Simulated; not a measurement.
Species: Ac. Configuration: [Rn] 6d1 7s2. All-electron calculation, Dirac Kohn-Sham, Wu-Cohen GGA, spin-unpolarised, spherical densities, finite nucleus; open shells are shared between the two j in proportion to 2j + 1; Fermi nuclear charge, rms radius 5.6697 fm. Program: a radial shooting solver on a logarithmic mesh with Libxc functionals.

Normalised radial functions P(r) = r R(r) (large component), r in bohr:

r            6p3/2    7s1/2    6d5/2
0.000662    0.0005   0.0146   0.0000
0.0009117   0.0008   0.0181   0.0000
0.001256    0.0015   0.0223   0.0000
0.001729    0.0027   0.0270   0.0000
0.002381    0.0049   0.0319   0.0000
0.003305    0.0087   0.0366   0.0001
0.004552    0.0150   0.0399   0.0002
0.006268    0.0253   0.0401   0.0005
0.008633    0.0415   0.0349   0.0013
0.01189     0.0651   0.0220   0.0029
0.01637     0.0958  -0.0002   0.0066
0.02255     0.1280  -0.0290   0.0140
0.03105     0.1465  -0.0547   0.0280
0.04276     0.1251  -0.0589   0.0511
0.05888     0.0389  -0.0241   0.0814
0.08109    -0.0997   0.0424   0.1060
0.1126     -0.2005   0.0862   0.0950
0.155      -0.1208   0.0352   0.0208
0.2135      0.1338  -0.0825  -0.0950
0.294       0.2867  -0.1085  -0.1532
0.4049      0.0578   0.0418  -0.0564
0.5575     -0.3474   0.1738   0.1443
0.7678     -0.3671   0.0482   0.2472
1.057       0.1524  -0.2117   0.1047
1.456       0.7031  -0.2413  -0.2049
2.005       0.8008   0.0613  -0.4736
2.784       0.5023   0.4303  -0.5619
3.834       0.1937   0.5590  -0.4832
5.279       0.0436   0.4233  -0.3203
7.27        0.0048   0.1924  -0.1526
10.01       0.0002   0.0532  -0.0523
13.79       0.0000   0.0076  -0.0111

6p3/2: eigenvalue -18.372 eV, 4 radial nodes at r = 0.0649, 0.183, 0.423, 0.979 bohr, <r> = 2.05 bohr, 90 % of the charge inside 2.97 bohr. 7s1/2: eigenvalue -3.977 eV, 6 radial nodes at r = 0.0163, 0.0667, 0.171, 0.378, 0.814, 1.91 bohr, <r> = 4.31 bohr, 90 % of the charge inside 6.26 bohr. 6d5/2: eigenvalue -2.123 eV, 3 radial nodes at r = 0.165, 0.445, 1.19 bohr, <r> = 3.63 bohr, 90 % of the charge inside 5.70 bohr.

Time and hardware: the run behind this took 0.18 s of wall time on one thread of Arm Neoverse V2. The host was shared, so the time is rough.
